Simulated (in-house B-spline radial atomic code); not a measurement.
**Bk3+: [Xe] 4f14 5d9 5f8 5g1 6s2 6p6 (an excited or competing configuration)**

All numbers are computed (Dirac-Hartree-Fock, average of configuration; Fermi nucleus of rms radius 5.81532 fm) with a B-spline radial code for spherical atoms, not measured.

Effective charges: Z_r = [3n² - l(l+1)]/(2<r>) from the radius, Z_e = n√(-2ε) from the energy, and Slater's rules. Values are occupation-weighted means over j. An effective charge above Z reflects the relativistic contraction of the inner shells.

```tsv
shell	electrons	ε (eV)	<r> (bohr)	Z_r	Z_e	Slater
1s	2	-132600	0.0126	119.03	98.72	96.70
2s	2	-25515	0.05201	115.37	86.61	92.85
2p	6	-21292	0.04909	101.84	79.12	92.85
3s	2	-6674.1	0.1356	99.53	66.44	85.75
3p	6	-5482.6	0.1401	89.23	60.22	85.75
3d	10	-4321.6	0.1296	81.03	53.47	75.85
4s	2	-1834.5	0.2934	81.80	46.45	69.25
4p	6	-1434.5	0.3153	72.94	41.07	69.25
4d	10	-997.17	0.3292	63.79	34.24	57.85
4f	14	-575.1	0.3212	56.05	26.01	46.45
5s	2	-466.54	0.6043	62.06	29.28	39.35
5p	6	-334.63	0.675	54.07	24.80	39.35
5d	9	-184.11	0.7867	43.85	18.39	26.20
6s	2	-105.09	1.311	41.18	16.68	12.45
6p	6	-68.28	1.562	33.94	13.44	12.45
5f	8	-51.846	1.091	28.88	9.76	17.55
5g	1	-8.7347	6.817	4.03	4.01	-
```

The least bound orbital is 5g7/2 at -8.734 eV, and it is also the most diffuse (<r> = 6.819 bohr). The part-filled 5d shell lies below the filled 6p shell in orbital energy.

Spin-orbit splittings of the orbital energies (j = l + 1/2 above j = l - 1/2 when positive): 2p 5002 eV, 3p 1179 eV, 3d 230.1 eV, 4p 319.5 eV, 4d 57.98 eV, 4f 15.57 eV, 5p 80.33 eV, 5d 12.35 eV, 6p 15.38 eV, 5f 1.713 eV, 5g -0.001982 eV.

For the 1s electron the small component carries 14.4 % of the norm, the zero-frequency Breit interaction raises the level by 616.3 eV, self-energy by 435.9 eV, and vacuum polarisation lowers it by 117.9 eV.

Timing: the run behind this needed 2.6 s (wall time) on one thread (processor not recorded).
